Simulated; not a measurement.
Reactions of CH$_{5}$BO$_{2}$Se (`C[Se]B(O)O`).

Computed with an electronic-structure code on PBE0-D4/def2-TZVP structures; ΔE is electronic, products minus reactants. CBS: MP2 limit from def2 TZ/QZ plus the TZ coupled-cluster correction, frozen cores. This one scheme is used for every species. Functionals use def2-TZVPP. Elements past krypton have def2 core potentials. For Ge, In, Se, Te outer-core shells are correlated without core-valence functions, which leaves a few kJ/mol of doubt a bond. Scalar relativity is left out up to krypton. Each species was taken in one conformer, which may not be the lowest.

```tsv
reaction	HF/CBS(def2) (kJ/mol)	MP2/CBS(def2) (kJ/mol)	CCSD/CBS(def2) (kJ/mol)	r2SCAN-D4 (kJ/mol)	CCSD(T)/CBS(def2) (kJ/mol)
`C[Se]B(O)O` + `FC(F)(F)[TeH]` → `OB(O)[Te]C(F)(F)F` + `C[SeH]`	11	5	7	7	6
`C[Se]B(O)O` + `[Cl][AlH][Cl]` → `C[Se][Al]([Cl])[Cl]` + `OBO`	-65	-67	-65	-63	-65
`C[Se]B(O)O` + `[Cl][InH2]` → `C[Se][InH][Cl]` + `OBO`	-66	-70	-66	-58	-66
`C[Se]B(O)O` + `[CH3][GeH3]` → `[CH3][GeH2][Se]C` + `OBO`	-13	-11	-10	-5	-9
`C[Se]B(O)O` + `FBF` → `C[Se]B(F)F` + `OBO`	-1	1	-1	-6	-1
`C[Se]B(O)O` + H–F → `OB(O)F` + `C[SeH]`	-120	-71	-85	-89	-79
`C[Se]B(O)O` + `C[SiH2]O` → `C[SiH2]OB(O)O` + `C[SeH]`	-102	-67	-78	-75	-74
`C[Se]B(O)O` + `CC[TeH]` → `CC[Te]B(O)O` + `C[SeH]`	24	12	16	16	14
`C[Se]B(O)O` + `CC[SeH]` → `CC[Se]B(O)O` + `C[SeH]`	1	-1	-1	-1	-1
`C[Se]B(O)O` + `FC(F)(F)[SeH]` → `OB(O)[Se]C(F)(F)F` + `C[SeH]`	-1	0	-1	-3	-1
```

Largest T1 diagnostic: 0.014, for `[Cl][InH2]`.

Wall times of runs on species here (2 to 13 atoms): PBE0-D4/def2-TZVPP single point (23 runs), 0.15 to 8.5 s each on 2 to 4 threads, plus one NVIDIA H100 GPU for 5 of the runs; PBE0-D4/def2-TZVP vibrational analysis (16 runs), 1.2 s to 7.1 min each on 2 to 4 threads. They ran on various AMD EPYC and Arm Neoverse processors (where recorded). Some hosts and some GPUs were shared, so the times are rough. The program was a development build.
